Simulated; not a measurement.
Reactions of BH₄NSSi, SMILES `SB1N[SiH2]1`.

Isolated molecules relaxed with PBE0-D4/def2-TZVP; ΔE leaves out vibrations. CBS: MP2 limit from def2 TZ/QZ plus the TZ coupled-cluster correction, frozen cores. This one scheme is used for every species, atoms too. DFT in def2-TZVPP. No spin–orbit coupling; open shells (•) take unrestricted orbitals. Spin–orbit coupling would lower the free atoms: a little for B, S, Si. def2 core potentials past Kr. Bonds to Te are less sure, by a few kJ/mol each and by 10 to 20 or more in all where they break to atoms, as the def2 sets lack core-valence functions. Each species was taken in one conformer, which may not be the lowest.

```csv
reaction,PBE-D4 (kJ/mol)
`SB1N[SiH2]1` + `CC[SiH2]C` → `C[SiH2]B1N[SiH2]1` + `CCS`,105
`SB1N[SiH2]1` + H₂O → `OB1N[SiH2]1` + H₂S,-29
`SB1N[SiH2]1` → `NB1[SiH2]S1`,-88
`SB1N[SiH2]1` + H₂Te → `[TeH]B1N[SiH2]1` + H₂S,13
`SB1N[SiH2]1` → B• + 4 H• + N• + S• + Si•,2771
`SB1N[SiH2]1` + `C=C=CCF` → `FCB1N[SiH2]1` + `C=C=CS`,90
```

(1) Give the CCSD(T)/CBS values in the same order. (An estimate is asked.)

Largest T1 diagnostic: 0.014, for `NB1[SiH2]S1`.

Answers

(1) The calculation gave: 107, -30, -84, 4, 2695, 94 kJ/mol.

Wall times of runs on species here (3 to 14 atoms): PBE-D4/def2-TZVPP single point (13 runs), 0.2 to 3.7 s each; PBE0-D4/def2-TZVP vibrational analysis (11 runs), 0.8 s to 3 min each. They ran on 2 to 4 threads of various Arm Neoverse and Intel Xeon processors (where recorded). Some hosts were shared with other jobs. The program was a development build.
